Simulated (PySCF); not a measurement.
## U⁵³⁺: ionisation energy

U⁵³⁺ [Kr] 4d3 (4F) → U⁵⁴⁺ [Kr] 4d2 (3F), as a difference of total energies. Calculation: PySCF 2.14, in an even-tempered Gaussian basis (18 s from 7.2 bohr⁻², ratio 2.5; 14 p from 9.3 bohr⁻², ratio 2.5; 8 d from 9.3 bohr⁻², ratio 2.5; 4 f from 40 bohr⁻², ratio 2.7; 3 g from 60 bohr⁻², ratio 2.7); the spin-free X2C one-electron Hamiltonian (Gaussian nucleus). Correlated levels: outer shells: [Ar] 3d10 frozen; virtual orbitals above 40 to 60 times the deepest correlated orbital energy dropped. The calculations carry no spin-orbit coupling.

```tsv
method	ionisation energy (eV)
UHF	3119.7
LDA	3121.1
PBE	3121.3
PBE0	3121.4
r2SCAN	3121.9
MP2 (outer shells)	3119.6
SCS-MP2 (outer shells)	3119.4
```

Spin-orbit coupling is strong in these open shells (close to jj coupling). The scalar numbers leave it out and a first-order estimate fails, so it can dominate the gap to the real levels.

Breit and QED terms and the two-electron picture change are absent.

For comparison: 3147 ± 5 eV (theoretical estimate listed by NIST; NIST Atomic Spectra Database, ionization energies).
